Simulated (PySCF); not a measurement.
The aim was a calculation of C$_{3}$H$_{8}$Si, triplet, at the geometry of the source list (a higher spin typed on purpose: for a closed-shell molecule this is an excited state) with WB97X/6-31G* in PySCF.

The PySCF input:
```python
from pyscf import gto, scf, dft

mol = gto.M(
    atom='''
C     0.748200    0.295600    0.764100
C     0.803900   -0.828100   -0.292300
Si   -0.990800   -0.455000   -0.834700
C    -0.567200    0.986800    0.348000
H     1.614300    0.958800    0.739900
H     0.669300   -0.118200    1.770600
H     1.548200   -0.626800   -1.062500
H     1.026800   -1.810400    0.121100
H    -2.003900   -1.388900   -0.340800
H    -1.221800   -0.134900   -2.244500
H    -0.388600    1.938000   -0.152000
H    -1.238300    1.183200    1.183000
''',
    basis='6-31g*',
    charge=0,
    spin=2,
    verbose=4,
)

mf = dft.UKS(mol)
mf.xc = 'wb97x'
mf.omega = 0.5669
mf.kernel()
```

What the program printed (banner, timings and long lists left out):

```
PySCF version 2.14.0

[INPUT] verbose = 4
[INPUT] num. atoms = 12
[INPUT] num. electrons = 40
[INPUT] charge = 0
[INPUT] spin (= nelec alpha-beta = 2S) = 2
[INPUT] symmetry False subgroup None
[INPUT] Mole.unit = angstrom
[INPUT] Symbol           X                Y                Z      unit          X                Y                Z       unit  Magmom
[...]
nuclear repulsion = 167.711798506949
number of shells = 42
number of NR pGTOs = 164
number of NR cGTOs = 76
basis = 6-31g*
ecp = {}

******** <class 'pyscf.dft.uks.UKS'> ********
method = UKS
initial guess = minao
damping factor = 0
level_shift factor = 0
DIIS = <class 'pyscf.scf.diis.CDIIS'>
diis_start_cycle = 1
diis_space = 8
diis_damp = 0
SCF conv_tol = 1e-09
SCF conv_tol_grad = None
SCF max_cycles = 50
direct_scf = True
direct_scf_tol = 1e-13
number electrons alpha = 21  beta = 19
XC library pyscf.dft.libxc version 7.1.2
    S. Lehtola, C. Steigemann, M. J. T. Oliveira, and M. A. L. Marques,  SoftwareX 7, 1–5 (2018)
XC functionals = wb97x
    J.-D. Chai and M. Head-Gordon,  J. Chem. Phys. 128, 084106 (2008)
radial grids:
    Treutler-Ahlrichs [JCP 102, 346 (1995); DOI:10.1063/1.469408] (M4) radial grids

becke partition: Becke, JCP 88, 2547 (1988); DOI:10.1063/1.454033
pruning grids: <function nwchem_prune>
grids dens level: 3
symmetrized grids: False
atomic radii adjust function: <function treutler_atomic_radii_adjust>
small_rho_cutoff = 0
Set gradient conv threshold to 3.16228e-05
tot grids = 140000
init E= -409.044742173345

cycle= 1 E= -408.252334113618  delta_E= 0.792  |g|= 0.199  |ddm|= 2.98

cycle= 2 E= -408.289813212189  delta_E= -0.0375  |g|= 0.0711  |ddm|= 0.479
cycle= 3 E= -408.294767362127  delta_E= -0.00495  |g|= 0.0348  |ddm|= 0.212
cycle= 4 E= -408.29633029761  delta_E= -0.00156  |g|= 0.013  |ddm|= 0.138
cycle= 5 E= -408.297019038822  delta_E= -0.000689  |g|= 0.00745  |ddm|= 0.0973
cycle= 6 E= -408.297305433096  delta_E= -0.000286  |g|= 0.00456  |ddm|= 0.0439
cycle= 7 E= -408.297421069528  delta_E= -0.000116  |g|= 0.0019  |ddm|= 0.0246
cycle= 8 E= -408.297442852936  delta_E= -2.18e-05  |g|= 0.000663  |ddm|= 0.0132
cycle= 9 E= -408.297444706944  delta_E= -1.85e-06  |g|= 0.000369  |ddm|= 0.00376
cycle= 10 E= -408.297445094666  delta_E= -3.88e-07  |g|= 0.000196  |ddm|= 0.00169
cycle= 11 E= -408.297445311794  delta_E= -2.17e-07  |g|= 0.000196  |ddm|= 0.00116
cycle= 12 E= -408.297445494968  delta_E= -1.83e-07  |g|= 0.000193  |ddm|= 0.00104
cycle= 13 E= -408.297445491316  delta_E= 3.65e-09  |g|= 0.000192  |ddm|= 3.5e-05
cycle= 14 E= -408.297445533487  delta_E= -4.22e-08  |g|= 0.000193  |ddm|= 0.000262
cycle= 15 E= -408.297445491719  delta_E= 4.18e-08  |g|= 0.000191  |ddm|= 0.000281
cycle= 16 E= -408.297445357072  delta_E= 1.35e-07  |g|= 0.000189  |ddm|= 0.000785
cycle= 17 E= -408.297445246345  delta_E= 1.11e-07  |g|= 0.000184  |ddm|= 0.000651
cycle= 18 E= -408.297445196978  delta_E= 4.94e-08  |g|= 0.000182  |ddm|= 0.000297
cycle= 19 E= -408.297444944509  delta_E= 2.52e-07  |g|= 0.000172  |ddm|= 0.00156
cycle= 20 E= -408.297443878833  delta_E= 1.07e-06  |g|= 0.000139  |ddm|= 0.00777
cycle= 21 E= -408.297442677501  delta_E= 1.2e-06  |g|= 7.72e-05  |ddm|= 0.0135
cycle= 22 E= -408.297442366297  delta_E= 3.11e-07  |g|= 2.69e-05  |ddm|= 0.00898
cycle= 23 E= -408.297442344483  delta_E= 2.18e-08  |g|= 7.24e-06  |ddm|= 0.00258
cycle= 24 E= -408.297442343952  delta_E= 5.31e-10  |g|= 3.05e-06  |ddm|= 0.000372
Extra cycle  E= -408.297442343977  delta_E= -2.46e-11  |g|= 1.95e-06  |ddm|= 1.87e-05
converged SCF energy = -408.297442343977  <S^2> = 2.0196597  2S+1 = 3.013078
```

Diagnose this run.

Omega was given in inverse ångström, but PySCF reads inverse bohr. The run ends without an error, but with the wrong result: -408.29744 Eh against -408.29534 Eh for the correct input (-1.32 kcal/mol). Signs: <S^2> 2.02 in place of 2.01. Mend: drop the line or give bohr^-1.
```diff
 mf.xc = 'wb97x'
-mf.omega = 0.5669
 mf.kernel()
```
